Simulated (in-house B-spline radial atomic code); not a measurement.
Ionisation energies along the 17-electron series, configuration 1s2 2s2 2p6 3s2 3p1/2(2) 3p3/2(3), as differences of self-consistent energies. Dirac energy differences include first-order Breit, QED and recoil terms. NIST's values go from ground level to ground level; the uncertainty of those that are theory runs from under 0.1 % in few-electron ions to several per cent in heavy many-electron ones. Computed with a B-spline radial code for spherical atoms: Dirac-Hartree-Fock, jj configuration that fills j = l - 1/2 first, finite nuclei.

For ions that NIST doesn't list, the configuration is carried over from the isoelectronic series.

A number in brackets counts the electrons of a j subshell.

| ion | configuration after | ionisation energy (eV) | IE/(q+1)² (eV) | -ε less Coulomb ΔSCF (eV) | Breit and QED recoil part (eV) |
| --- | --- | --- | --- | --- | --- |
| Rg94+ | [Ne] 3s2 3p1/2(2) 3p3/2(2) | 15375.2 | 1.7036 | 0.9892 | -26.525 |
| Cn95+ | [Ne] 3s2 3p1/2(2) 3p3/2(2) | 15701.8 | 1.7038 | 0.99062 | -27.368 |
| Fl97+ | [Ne] 3s2 3p1/2(2) 3p3/2(2) | 16366.8 | 1.7042 | 0.99332 | -29.109 |
| Mc98+ | [Ne] 3s2 3p1/2(2) 3p3/2(2) | ? | ? | ? | ? |
| Lv99+ | [Ne] 3s2 3p1/2(2) 3p3/2(2) | 17047.2 | 1.7047 | 0.99576 | -30.92 |
| Ts100+ | [Ne] 3s2 3p1/2(2) 3p3/2(2) | ? | ? | ? | ? |
| Og101+ | [Ne] 3s2 3p1/2(2) 3p3/2(2) | 17743.2 | 1.7054 | 0.9979 | -32.801 |

**Question.** Fill in the row of Mc98+.

**Answer.** ionisation energy (eV): 16705.0; IE/(q+1)² (eV): 1.7044; -ε less Coulomb ΔSCF (eV): 0.99457; Breit and QED recoil part (eV): -30.006.

**Question.** Fill in the row of Ts100+.

**Answer.** ionisation energy (eV): 17393.2; IE/(q+1)² (eV): 1.7051; -ε less Coulomb ΔSCF (eV): 0.99687; Breit and QED recoil part (eV): -31.852.

Time and hardware: 14 timed runs behind this took 0.14 to 0.45 s of wall time each (median 0.22 s), on one thread (processor not recorded).
